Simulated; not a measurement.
Ionisation ladder of iridium, from Ir XXIII to Ir XLIV. Each ion is in the ground configuration listed by NIST, and IE = E(next ion) - E(this ion). Method: non-relativistic Kohn-Sham, LDA (Slater exchange, Perdew-Wang correlation), spin-unpolarised, spherical densities, point nucleus; relativity is left out, which matters for an element this heavy; computed with a radial shooting solver on a logarithmic mesh with Libxc functionals.

Ir XXIII: configuration [Kr] 4d10 4f9; E (hartree) -16603.2400; IE, Delta-SCF (eV) 662.14; IE, NIST (eV) 670; kind theory; error (eV) -7.9
Ir XXIV: configuration [Kr] 4d10 4f8; E (hartree) -16578.9068; IE, Delta-SCF (eV) 709.88; IE, NIST (eV) 720; kind theory; error (eV) -10.1
Ir XXV: configuration [Kr] 4d10 4f7; E (hartree) -16552.8191; IE, Delta-SCF (eV) 758.79; IE, NIST (eV) 770; kind theory; error (eV) -11.2
Ir XXVI: configuration [Kr] 4d10 4f6; E (hartree) -16524.9340; IE, Delta-SCF (eV) 808.84; IE, NIST (eV) 820; kind theory; error (eV) -11.2
Ir XXVII: configuration [Kr] 4d10 4f5; E (hartree) -16495.2096; IE, Delta-SCF (eV) 860.02; IE, NIST (eV) 870; kind theory; error (eV) -10.0
Ir XXVIII: configuration [Kr] 4d10 4f4; E (hartree) -16463.6045; IE, Delta-SCF (eV) 912.30; IE, NIST (eV) 920; kind theory; error (eV) -7.7
Ir XXIX: configuration [Kr] 4d10 4f3; E (hartree) -16430.0780; IE, Delta-SCF (eV) 965.68; IE, NIST (eV) 980; kind theory; error (eV) -14.3
Ir XXX: configuration [Kr] 4d10 4f2; E (hartree) -16394.5899; IE, Delta-SCF (eV) 1020.1; IE, NIST (eV) 1030; kind theory; error (eV) -9.9
Ir XXXI: configuration [Kr] 4d10 4f1; E (hartree) -16357.1007; IE, Delta-SCF (eV) 1075.6; IE, NIST (eV) 1080; kind theory; error (eV) -4.4
Ir XXXII: configuration [Kr] 4d10; E (hartree) -16317.5715; IE, Delta-SCF (eV) 1341.0; IE, NIST (eV) 1331; kind theory; error (eV) +10.0
Ir XXXIII: configuration [Kr] 4d9; E (hartree) -16268.2901; IE, Delta-SCF (eV) 1394.6; IE, NIST (eV) 1381; kind theory; error (eV) +13.6
Ir XXXIV: configuration [Kr] 4d8; E (hartree) -16217.0396; IE, Delta-SCF (eV) 1448.8; IE, NIST (eV) 1436; kind theory; error (eV) +12.8
Ir XXXV: configuration [Kr] 4d7; E (hartree) -16163.7982; IE, Delta-SCF (eV) 1503.5; IE, NIST (eV) 1493; kind theory; error (eV) +10.5
Ir XXXVI: configuration [Kr] 4d6; E (hartree) -16108.5441; IE, Delta-SCF (eV) 1558.9; IE, NIST (eV) 1548; kind theory; error (eV) +10.9
Ir XXXVII: configuration [Kr] 4d5; E (hartree) -16051.2559; IE, Delta-SCF (eV) 1614.8; IE, NIST (eV) 1603; kind theory; error (eV) +11.8
Ir XXXVIII: configuration [Kr] 4d4; E (hartree) -15991.9127; IE, Delta-SCF (eV) 1671.3; IE, NIST (eV) 1684; kind theory; error (eV) -12.7
Ir XXXIX: configuration [Kr] 4d3; E (hartree) -15930.4935; IE, Delta-SCF (eV) 1728.3; IE, NIST (eV) 1739; kind theory; error (eV) -10.7
Ir XL: configuration [Kr] 4d2; E (hartree) -15866.9779; IE, Delta-SCF (eV) 1785.9; IE, NIST (eV) 1801; kind theory; error (eV) -15.1
Ir XLI: configuration [Kr] 4d1; E (hartree) -15801.3459; IE, Delta-SCF (eV) 1844.1; IE, NIST (eV) 1857; kind theory; error (eV) -12.9
Ir XLII: configuration [Kr]; E (hartree) -15733.5779; IE, Delta-SCF (eV) 2061.2; IE, NIST (eV) 2083; kind theory; error (eV) -21.8
Ir XLIII: configuration [Ar] 3d10 4s2 4p5; E (hartree) -15657.8285; IE, Delta-SCF (eV) 2118.3; IE, NIST (eV) 2139; kind theory; error (eV) -20.7
Ir XLIV: configuration [Ar] 3d10 4s2 4p4; E (hartree) -15579.9813; IE, Delta-SCF (eV) 2175.7; IE, NIST (eV) 2201; kind theory; error (eV) -25.3

Reference values: NIST Atomic Spectra Database (exp. = measured, semi-emp. = semi-empirical, theory = theoretical value adopted there). The ionisation energy per charge of the ion left behind rises most, in proportion, at Ir XXXII ([Kr] 4d10), from 34.698 to 41.907 eV. Relativity is left out here, which matters for elements this heavy. Spin polarisation and multiplet splitting are left out, so open shells lie too high by an amount that depends on their filling.

Beside tabulated values, note that spin-unpolarised runs miss the spin-polarisation part of the exchange energy of open shells.

Time and hardware: 23 timed runs behind this needed 0.06 to 0.09 s of wall time each (median 0.07 s), on one thread (processor not recorded).
